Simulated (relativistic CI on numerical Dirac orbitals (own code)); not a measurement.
# Ra¹⁸⁺: computed level list

Computed by Dirac-Coulomb-Breit CI, orbitals from a KLI potential per configuration, a model potential for QED, unscaled Slater integrals (own radial code, finite nucleus).

Configurations in the expansion (outside the closed core [Kr] 4d10 4f14): 5s²5p⁶5d², 5s²5p⁶5d5f, 5s²5p⁵5d³, 5s²5p⁶5d6s, 5s²5p⁶5f², 5s²5p⁶5d5g, 5s5p⁶5d³, 5s²5p⁶5d6p, 5s²5p⁵5d²5f, 5s²5p⁶6s², 5s²5p⁶5f6s, 5s²5p⁶6s6p, 5s²5p⁶5d6d, 5s²5p⁶5f6p, 5s²5p⁶5g², 5s²5p⁵5d²5g, 5s5p⁶5d²5f, 5s²5p⁶6p², 5s²5p⁵5d²6s, 5s²5p⁶5d7s, 5s²5p⁶5g6s, 5s²5p⁶5d6f, 5s²5p⁶5f5g, 5s²5p⁶5d7p, 5s²5p⁵5d²6p, 5s5p⁶5d²5g, 5s²5p⁶5g6p, 5p⁶5d⁴, 5p⁵5d⁵. Double excitations out of closed p, d and f shells are left out; levels of such configurations are missing from the list, as are those of other unlisted configurations, and high levels can miss mixing partners. These lack a partner that the ground configuration has and come out too high: 5s²5p⁵5d²5f, 5s²5p⁵5d²5g, 5s5p⁶5d²5f, 5s²5p⁵5d²6s, 5s²5p⁵5d²6p.

The lowest level is 5s²5p⁶5d² ³F2, with 78 % of that term; Hund's rules for 5s²5p⁶5d² give ³F with J = 2, in agreement.

| No. | Configuration | Term | J | E (cm⁻¹) | % | Landé g | jj configuration (%) |
| --- | --- | --- | --- | --- | --- | --- | --- |
| 1 | 5s²5p⁶5d² | ³F | 2 | 0 | 78 | 0.749 | 5d3/2^2 (98) |
| 2 | 5s²5p⁶5d² | ³P | 0 | 34241 | 78 |  | 5d3/2^2 (95) |
| 3 | 5s²5p⁶5d² | ³F | 3 | 54652 | 99 | 1.082 | 5d3/2 5d5/2 (99) |
| 4 | 5s²5p⁶5d² | ³P | 2 | 71408 | 48 | 1.187 | 5d3/2 5d5/2 (97) |
| 5 | 5s²5p⁶5d² | ¹G | 4 | 75415 | 56 | 1.107 | 5d3/2 5d5/2 (93) |
| 6 | 5s²5p⁶5d² | ³P | 1 | 76537 | 99 | 1.500 | 5d3/2 5d5/2 (99) |
| 7 | 5s²5p⁶5d² | ³F | 4 | 123947 | 56 | 1.140 | 5d5/2^2 (93) |
| 8 | 5s²5p⁶5d² | ³P | 2 | 134816 | 48 | 1.227 | 5d5/2^2 (99) |
| 9 | 5s²5p⁶5d² | ¹S | 0 | 179484 | 79 |  | 5d5/2^2 (95) |
| 10 | 5p⁵5d³(4F) | ⁵F° | 2 | 690146 | 27 | 1.131 | 5p3/2^3 5d3/2^3 (88) |
| 11 | 5p⁵5d³(4F) | ⁵D° | 1 | 695258 | 38 | 0.987 | 5p3/2^3 5d3/2^3 (82) |
| 12 | 5p⁵5d³(4F) | ⁵D° | 0 | 704066 | 72 |  | 5p3/2^3 5d3/2^3 (81) |
| 13 | 5p⁵5d³(4F) | ⁵F° | 3 | 711643 | 21 | 1.092 | 5p3/2^3 5d3/2^3 (77) |
| 14 | 5p⁵5d³(4P) | ⁵D° | 3 | 730920 | 34 | 1.312 | 5p3/2^3 5d3/2^2 5d5/2 (77) |
| 15 | 5p⁵5d³(4P) | ⁵S° | 2 | 737170 | 40 | 1.697 | 5p3/2^3 5d3/2^2 5d5/2 (87) |
| 16 | 5p⁵5d³(4F) | ⁵F° | 4 | 738888 | 37 | 1.244 | 5p3/2^3 5d3/2^2 5d5/2 (86) |
| 17 | 5p⁵5d³(2G) | ³F° | 2 | 748175 | 43 | 1.030 | 5p3/2^3 5d3/2^2 5d5/2 (91) |
| 18 | 5p⁵5d³(4F) | ⁵D° | 1 | 752622 | 39 | 0.904 | 5p3/2^3 5d3/2^2 5d5/2 (91) |
| 19 | 5p⁵5d³(4F) | ⁵G° | 5 | 753725 | 32 | 1.214 | 5p3/2^3 5d3/2^2 5d5/2 (82) |
| 20 | 5p⁵5d³(2H) | ³G° | 3 | 757355 | 44 | 0.999 | 5p3/2^3 5d3/2^2 5d5/2 (91) |
| 21 | 5p⁵5d³(2G) | ³F° | 4 | 757733 | 33 | 1.199 | 5p3/2^3 5d3/2^2 5d5/2 (88) |
| 22 | 5p⁵5d³(2G) | ³H° | 6 | 761596 | 45 | 1.163 | 5p3/2^3 5d3/2^2 5d5/2 (91) |
| 23 | 5p⁵5d³(4P) | ³P° | 0 | 762967 | 51 |  | 5p3/2^3 5d3/2^2 5d5/2 (78) |
| 24 | 5p⁵5d³(4F) | ³G° | 4 | 772154 | 28 | 1.126 | 5p3/2^3 5d3/2^2 5d5/2 (85) |
| 25 | 5p⁵5d³(4F) | ³G° | 3 | 776048 | 23 | 1.185 | 5p3/2^3 5d3/2^2 5d5/2 (87) |
| 26 | 5p⁵5d³(2P) | ³S° | 1 | 776938 | 34 | 1.616 | 5p3/2^3 5d3/2^2 5d5/2 (89) |
| 27 | 5p⁵5d³(4P) | ³D° | 2 | 776976 | 29 | 1.206 | 5p3/2^3 5d3/2^2 5d5/2 (87) |
| 28 | 5s²5p⁶5d6s | ³D | 1 | 780267 | 99 | 0.497 | 5d3/2 6s (99) |
| 29 | 5s²5p⁶5d6s | ³D | 2 | 784030 | 68 | 1.112 | 5d3/2 6s (99) |
| 30 | 5p⁵5d³(2G) | ³G° | 5 | 791362 | 36 | 1.125 | 5p3/2^3 5d3/2^2 5d5/2 (85) |
| 31 | 5p⁵5d³(2G) | ³G° | 4 | 792749 | 34 | 1.192 | 5p3/2^3 5d3/2 5d5/2^2 (51) |
| 32 | 5s²5p⁵5d³ | ³P° | 2 | 798288 | 28 | 1.349 | 5p3/2^3 5d3/2 5d5/2^2 (82) |
| 33 | 5p⁵5d³(4F) | ³G° | 4 | 798682 | 25 | 1.219 | 5p3/2^3 5d3/2 5d5/2^2 (53) |
| 34 | 5p⁵5d³(2H) | ³G° | 3 | 800636 | 56 | 0.820 | 5p3/2^3 5d3/2^2 5d5/2 (58) |
| 35 | 5p⁵5d³(4F) | ⁵F° | 5 | 803450 | 30 | 1.196 | 5p3/2^3 5d3/2 5d5/2^2 (76) |
| 36 | 5p⁵5d³(2F) | ³D° | 2 | 807490 | 37 | 1.196 | 5p3/2^3 5d3/2^2 5d5/2 (64) |
| 37 | 5p⁵5d³(4F) | ⁵G° | 6 | 810445 | 52 | 1.183 | 5p3/2^3 5d3/2 5d5/2^2 (84) |
| 38 | 5p⁵5d³(2G) | ³F° | 2 | 816170 | 29 | 1.113 | 5p3/2^3 5d3/2 5d5/2^2 (57) |
| 39 | 5s²5p⁵5d³ | ³D° | 3 | 816689 | 22 | 1.188 | 5p3/2^3 5d3/2 5d5/2^2 (88) |
| 40 | 5p⁵5d³(2D) | ³D° | 3 | 819103 | 42 | 1.270 | 5p3/2^3 5d3/2 5d5/2^2 (56) |
| 41 | 5p⁵5d³(2D) | ³P° | 1 | 820399 | 67 | 1.470 | 5p3/2^3 5d3/2 5d5/2^2 (83) |
| 42 | 5p⁵5d³(2H) | ³H° | 5 | 823087 | 36 | 1.131 | 5p3/2^3 5d3/2 5d5/2^2 (90) |
| 43 | 5p⁵5d³(4F) | ³F° | 2 | 824535 | 19 | 0.994 | 5p3/2^3 5d3/2^2 5d5/2 (49) |
| 44 | 5p⁵5d³(2H) | ³I° | 7 | 824646 | 100 | 1.142 | 5p3/2^3 5d3/2 5d5/2^2 (100) |
| 45 | 5p⁵5d³(2D) | ³F° | 4 | 824690 | 35 | 1.124 | 5p3/2^3 5d3/2 5d5/2^2 (83) |
| 46 | 5p⁵5d³(2D) | ³F° | 4 | 828932 | 46 | 1.141 | 5p3/2^3 5d3/2 5d5/2^2 (77) |
| 47 | 5p⁵5d³(2D) | ³D° | 3 | 829072 | 44 | 1.342 | 5p3/2^3 5d3/2 5d5/2^2 (54) |
| 48 | 5p⁵5d³(2F) | ³D° | 1 | 838030 | 33 | 0.753 | 5p3/2^3 5d3/2^2 5d5/2 (61) |
| 49 | 5p⁵5d³(2F) | ³G° | 5 | 838284 | 60 | 1.143 | 5p3/2^3 5d3/2 5d5/2^2 (82) |
| 50 | 5p⁵5d³(2F) | ³F° | 3 | 840962 | 46 | 1.181 | 5p3/2^3 5d3/2 5d5/2^2 (84) |
| 51 | 5s²5p⁶5d6s | ³D | 3 | 841280 | 99 | 1.333 | 5d5/2 6s (99) |
| 52 | 5p⁵5d³(2F) | ³D° | 1 | 844029 | 42 | 0.825 | 5p3/2^3 5d3/2 5d5/2^2 (76) |
| 53 | 5p⁵5d³(2D) | ³P° | 0 | 846789 | 78 |  | 5p3/2^3 5d3/2 5d5/2^2 (80) |
| 54 | 5p⁵5d³(2F) | ¹G° | 4 | 848108 | 38 | 1.124 | 5p3/2^3 5d3/2 5d5/2^2 (82) |
| 55 | 5s²5p⁶5d6s | ¹D | 2 | 848562 | 67 | 1.052 | 5d5/2 6s (98) |
| 56 | 5p⁵5d³(2H) | ³H° | 6 | 848709 | 68 | 1.116 | 5p3/2^3 5d3/2 5d5/2^2 (98) |
| 57 | 5p⁵5d³(2F) | ¹D° | 2 | 855888 | 44 | 1.009 | 5p3/2^3 5d3/2 5d5/2^2 (91) |
| 58 | 5p⁵5d³(4P) | ³D° | 1 | 858406 | 54 | 0.921 | 5p3/2^3 5d3/2^2 5d5/2 (46) |
| 59 | 5p⁵5d³(2D) | ³F° | 4 | 863918 | 32 | 1.115 | 5p3/2^3 5d3/2 5d5/2^2 (59) |
| 60 | 5p⁵5d³(2D) | ³F° | 3 | 869448 | 25 | 1.125 | 5p3/2^3 5d3/2 5d5/2^2 (57) |
| 61 | 5p⁵5d³(2G) | ³H° | 6 | 871845 | 54 | 1.167 | 5p3/2^3 5d5/2^3 (90) |
| 62 | 5p⁵5d³(2D) | ¹D° | 2 | 877352 | 22 | 1.185 | 5p3/2^3 5d3/2 5d5/2^2 (65) |
| 63 | 5s²5p⁶5d5f | ³H° | 4 | 879451 | 29 | 1.025 | 5d3/2 5f5/2 (46) |
| 64 | 5p⁵5d³(2P) | ³D° | 3 | 880808 | 35 | 1.187 | 5p3/2^3 5d5/2^3 (52) |
| 65 | 5p⁵5d³(2H) | ³G° | 5 | 883028 | 43 | 1.152 | 5p3/2^3 5d3/2 5d5/2^2 (51) |
| 66 | 5p⁵5d³(2D) | ³P° | 1 | 883656 | 53 | 1.252 | 5p3/2^3 5d3/2 5d5/2^2 (81) |
| 67 | 5p⁵5d³(2F) | ³D° | 2 | 886116 | 31 | 1.177 | 5p3/2^3 5d3/2 5d5/2^2 (50) |
| 68 | 5p⁵5d³(2D) | ³P° | 0 | 886202 | 67 |  | 5p3/2^3 5d5/2^3 (84) |
| 69 | 5p⁵5d³(2G) | ³G° | 5 | 886390 | 39 | 1.076 | 5p3/2^3 5d5/2^3 (47) |
| 70 | 5p⁵5d³(2G) | ³F° | 3 | 887700 | 26 | 1.061 | 5p3/2^3 5d3/2 5d5/2^2 (45) |

Energies count from the lowest computed level; ° marks odd parity. Percentages are summed over parent terms; the parents shown are those of the largest component, closed shells are left out there. Filled j subshells are mostly left out of the jj labels.

The mean weight of the leading LS term, summed over parents, in these 70 levels is 47 %, and that of the leading jj configuration (from the same eigenvectors) 79 %, so jj coupling describes them better and the LS labels are nominal.

At this charge energies of transitions that change n are usually good to better than 1 %, and those within a shell (Δn = 0) to a few per cent. Terms inside the open d or f shell come out 10 to 20 % too wide with unscaled integrals.

LS names give the leading component of a level, which can be under half, so a name can repeat, a term be missing and a line seem to break the LS rules.

The run behind this took 7.3 s on one thread of Intel Xeon Platinum 8375C (Ice Lake). The host was shared with other jobs.
